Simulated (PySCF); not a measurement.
C₃H₃BFNO, SMILES N#C[C@@H]1COB1F. Atoms are numbered in the order given.

```xyz
10

N      2.7495    -0.2764    -0.1699
C      1.6610    -0.2419     0.2279
C      0.2909    -0.2049     0.6973
C     -0.6641    -1.3424     0.2314
O     -1.5941    -0.4315    -0.4332
B     -0.8059     0.6267    -0.1264
F     -1.0060     1.8826    -0.4430
H      0.2577    -0.0255     1.7835
H     -0.2254    -2.0437    -0.4918
H     -1.1687    -1.8850     1.0432
```
Charge 0, spin multiplicity 1.

The structure is a stationary point at B3LYP-D3(BJ)/def2-SVP. The structure was generated by enumeration; whether it is a known compound was not checked.

Calculation: PBE/def2-TZVP in PySCF.

ESP charges are fitted to the potential on shells at 1.4 to 2.0 van der Waals radii. Atomic charges (e):

| atom | IAO | ESP fit | Mulliken | meta-Löwdin | Löwdin |
|---|---|---|---|---|---|
| N1 | -0.24 | -0.47 | ? | -0.22 | 0.07 |
| C2 | 0.13 | 0.43 | -0.35 | 0.10 | -0.19 |
| C3 | -0.36 | -0.58 | -0.09 | -0.27 | -0.15 |
| C4 | -0.04 | 0.17 | -0.03 | 0.02 | -0.15 |
| O5 | -0.40 | -0.42 | ? | -0.35 | 0.39 |
| B6 | 0.63 | 0.75 | 0.41 | 0.53 | -0.84 |
| F7 | -0.26 | -0.27 | ? | -0.24 | 0.39 |
| H8 | 0.20 | 0.22 | 0.14 | 0.17 | 0.20 |
| H9 | 0.17 | 0.10 | ? | 0.14 | 0.14 |
| H10 | 0.16 | 0.08 | ? | 0.13 | 0.13 |

What belongs in the gaps? (The exact figures need the calculation; the answer reports its results.)


- N1, Mulliken: 0.06
- O5, Mulliken: -0.21
- F7, Mulliken: -0.19
- H9, Mulliken: 0.14
- H10, Mulliken: 0.12

Computed Mayer and Wiberg (Löwdin basis) orders of the bonds:
```json
[
 {"bond": "N1–C2", "Mayer": "3.11", "Wiberg": "3.30"},
 {"bond": "C2–C3", "Mayer": "1.00", "Wiberg": "1.28"},
 {"bond": "C3–C4", "Mayer": "0.98", "Wiberg": "1.07"},
 {"bond": "C4–O5", "Mayer": "0.96", "Wiberg": "1.25"},
 {"bond": "C3–B6", "Mayer": "0.90", "Wiberg": "1.03"},
 {"bond": "O5–B6", "Mayer": "1.35", "Wiberg": "1.87"},
 {"bond": "B6–F7", "Mayer": "1.26", "Wiberg": "2.15"},
 {"bond": "C3–H8", "Mayer": "0.91", "Wiberg": "0.75"},
 {"bond": "C4–H9", "Mayer": "0.94", "Wiberg": "0.88"},
 {"bond": "C4–H10", "Mayer": "0.93", "Wiberg": "0.88"}
]
```
